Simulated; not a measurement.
Consider the ligand exchange at the Al–C bond: `C[CH2][Al]([Cl])[Br]` + HBr → `[Cl][Al]([Br])[Br]` + `CC`.

Gas-phase electronic energies from the program, PBE0-D4/def2-TZVP geometries. CCSD(T)/CBS adds triple-zeta CCSD(T) − MP2 to the extrapolated MP2 energy (def2 sets, frozen cores). This one scheme is used for every species. For Br outer-core shells are correlated without core-valence functions, which leaves a few kJ/mol of doubt a bond. Scalar relativity is left out up to krypton. Each species was taken in one conformer, which may not be the lowest.

| species | CCSD(T)/CBS(def2) energy (Eh) |
| --- | --- |
| `C[CH2][Al]([Cl])[Br]` | -3354.38028 |
| HBr | -2573.91920 |
| `[Cl][Al]([Br])[Br]` | -5848.64059 |
| `CC` | -79.71954 |

Q: Work out ΔE.

A: ΔE = (-5848.64059) + (-79.71954) − (-3354.38028) − (-2573.91920) = -0.06065 Eh = -159.2 kJ/mol.

Q: What do rigid-rotor, harmonic-oscillator terms from PBE0-D4/def2-TZVP frequencies (298.15 K, 1 bar) make of the CCSD(T)/CBS value? (An estimate is asked.)

A: Computed: ΔZPE = +13.4 kJ/mol, ΔH = -148.5 kJ/mol, ΔS = -13 J/(mol·K), ΔG = -144.7 kJ/mol. Modes under 50 cm⁻¹ make the entropy rough.

Largest T1 diagnostic among the species: 0.008.

From PBE to PBE0 (25 % exact exchange), in def2-TZVPP and without D4, ΔE moves by −6.2 kJ/mol. In def2-TZVPP, CCSD(T) changes the Hartree–Fock value by +21.3 kJ/mol (the triples alone add +2.3 kJ/mol) and MP2 changes it by +16.2 kJ/mol. Leaving LDA and LC-ωPBE aside and taking each functional with its dispersion term where it has one, the values, not all of them listed here, spread over 15.1 kJ/mol, from BHLYP-D4 to PBE-D4. LDA lies +8.0 kJ/mol from PBE without D4.

Wall times of runs on species here (2 to 10 atoms): LC-wPBE/def2-TZVPP single point (2 runs), 0.55 to 4.1 s each on 2 threads; PBE0-D4/def2-TZVP vibrational analysis (4 runs), 3.5 s to 5.9 min each on 2 to 4 threads. They ran on AMD EPYC 7R13 or Arm Neoverse N1 (where recorded). Some hosts were shared, so the times are rough. The program was a development build.
